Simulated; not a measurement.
Species: Rf3+. Configuration: [Rn] 5f13 6d0.5 7s0.5 7p1 (fractional occupations, a model configuration).

Calculated with a radial shooting solver on a logarithmic mesh with Libxc functionals: Dirac Kohn-Sham, PBE, spin-unpolarised, spherical densities, point nucleus; open shells fill j = l - 1/2 first.

Energy parts (hartree):
total: -38776.4313
kinetic: 52041.4900
electron-nucleus: -104230.7787
Hartree: 14018.3704
exchange-correlation: -605.5130

Orbitals (lengths in bohr, moments of r in powers of bohr; r(90%) holds 90 % of the orbital's charge):
orbital  occ.  eigenvalue (hartree)      <r>  r(90%)       <r^4>  small-component weight
1s1/2       2             -5799.853  0.01119  0.0211   9.753e-08                1.72e-01
2s1/2       2             -1138.907  0.04609  0.0738  0.00001235                4.17e-02
2p1/2       2             -1101.290  0.03659  0.0632   6.779e-06                4.18e-02
2p3/2       4             -836.3128  0.04864  0.0792  0.00001647                3.32e-02
3s1/2       2             -299.2460   0.1211   0.180   0.0004408                1.45e-02
3p1/2       2             -282.3861   0.1129   0.172   0.0003658                1.45e-02
3p3/2       4             -219.3863   0.1344   0.202   0.0006949                1.19e-02
3d3/2       4             -194.5096   0.1151   0.179   0.0004257                1.18e-02
3d5/2       6             -182.8472   0.1211   0.187   0.0005053                1.12e-02
4s1/2       2             -82.53523   0.2607   0.374    0.008466                5.51e-03
4p1/2       2             -74.72306   0.2574   0.374    0.008379                5.40e-03
4p3/2       4             -57.31982   0.2977   0.429     0.01469                4.42e-03
4d3/2       4             -45.50444   0.2904   0.429     0.01439                4.20e-03
4d5/2       6             -42.50384   0.3016   0.444     0.01660                3.98e-03
4f5/2       6             -26.94078   0.2826   0.433     0.01469                3.63e-03
4f7/2       8             -26.08815   0.2879   0.440     0.01571                3.54e-03
5s1/2       2             -20.58764   0.5248   0.739      0.1324                1.97e-03
5p1/2       2             -17.30469   0.5387   0.765      0.1507                1.86e-03
5p3/2       4             -12.63601   0.6217   0.882      0.2673                1.48e-03
5d3/2       4              -7.95710   0.6717   0.973      0.3903                1.25e-03
5d5/2       6              -7.27532   0.6989    1.01      0.4585                1.17e-03
5f5/2       6              -2.01068   0.9022    1.40       1.730                7.17e-04
5f7/2       7              -1.89604   0.9267    1.44       1.951                6.85e-04
6s1/2       2              -4.11316    1.127    1.59       2.848                5.11e-04
6p1/2       2              -3.07462    1.232    1.76       4.218                4.24e-04
6p3/2       4              -2.26229    1.472    2.11       8.625                2.96e-04
6d3/2     0.5              -1.13784    1.969    2.92       30.66                1.59e-04
6d5/2       0              -1.07392    2.067    3.06       37.00                1.43e-04
7s1/2     0.5              -1.10579    2.622    3.70       81.82                9.94e-05
7p1/2       1              -0.86241    3.007    4.26       142.8                7.64e-05
7p3/2       0              -0.73237    3.460    4.88       246.2                6.08e-05

The highest occupied level is 7p1/2 at -23.467 eV. The configuration is held as typed, so some empty levels lie below it. The density falls to 0.001 e/bohr^3 at r = 4.16 bohr.

The run behind this took 0.24 s (wall time) on one thread (processor not recorded).
